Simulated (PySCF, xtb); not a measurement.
B2(mu-H)2(Me)4 (C₄H₁₄B₂), SMILES CBC.CBC (of the two monomers; the molecule is their bridged dimer), neutral, multiplicity 1.

GFN2-xTB (xtb) at its own geometry gives an orbital gap of 5.71 eV and a dipole moment of 0.00 D.

The structure is a stationary point at B3LYP-D3(BJ)/def2-SVP. The isomer is the one that the SMILES or the coordinates give; other isomers of the formula were not compared.

### Question
What does CAM-B3LYP/def2-TZVP (PySCF) give? (Estimate from the structure and the level; the computed values follow.)

### Answer
gap 11.07 eV (levels -9.95 and 1.12 eV), dipole 0.00 D.
